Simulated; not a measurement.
Values are calculated unless marked as measured or tabulated.
Effect of the nuclear size on neutral roentgenium, [Rn] 5f14 6d10 7s1. Level of theory: Dirac Kohn-Sham, LDA (Slater exchange, Perdew-Wang correlation), spin-unpolarised, spherical densities, finite nucleus; Fermi nuclear charge, rms radius 6.05 fm (a radial shooting solver on a logarithmic mesh with Libxc functionals). The rms radius is varied about that value; shifts are against it.

| rms radius (fm) | total energy shift (eV) | density at nucleus (e/bohr^3) | 1s1/2 shift (meV) | 2s1/2 shift (meV) | 6s1/2 shift (meV) | 6p1/2 shift (meV) | 7s1/2 shift (meV) | 6d5/2 shift (meV) | 7p1/2 (empty) shift (meV) |
|---|---|---|---|---|---|---|---|---|---|
| 5.3138 | -557 | 3.581e+07 | -199000 | -42000 | -209 | -29.7 | -21.8 | 3.93 | -0.839 |
| 5.4954 | -421 | 3.474e+07 | -151000 | -31700 | -157 | -22.4 | -16.5 | 2.97 | -0.635 |
| 6.0522 | 0 | 3.183e+07 | 0.000 | 0.000 | 0.000 | 0.000 | 0.000 | 0.000 | 0.000 |
| 6.6332 | 444 | 2.929e+07 | 159000 | 33400 | 166 | 23.8 | 17.3 | -3.13 | 0.674 |
| 7.4079 | 1040 | 2.65e+07 | 373000 | 78200 | 388 | 56.0 | 40.5 | -7.35 | 1.59 |

Slopes of the eigenvalues against <r^2> in GHz/fm^2, as finite differences over the two radii next to the reference (eigenvalue slopes, not the field-shift constants of lines): 1s1/2 5420000, 2s1/2 1140000, 6s1/2 5660, 6p1/2 810, 7s1/2 592, 6d5/2 -107, 7p1/2 (empty) 22.9.

Cost: 5 timed runs behind this took 0.22 s of wall time each, on one thread (processor not recorded).
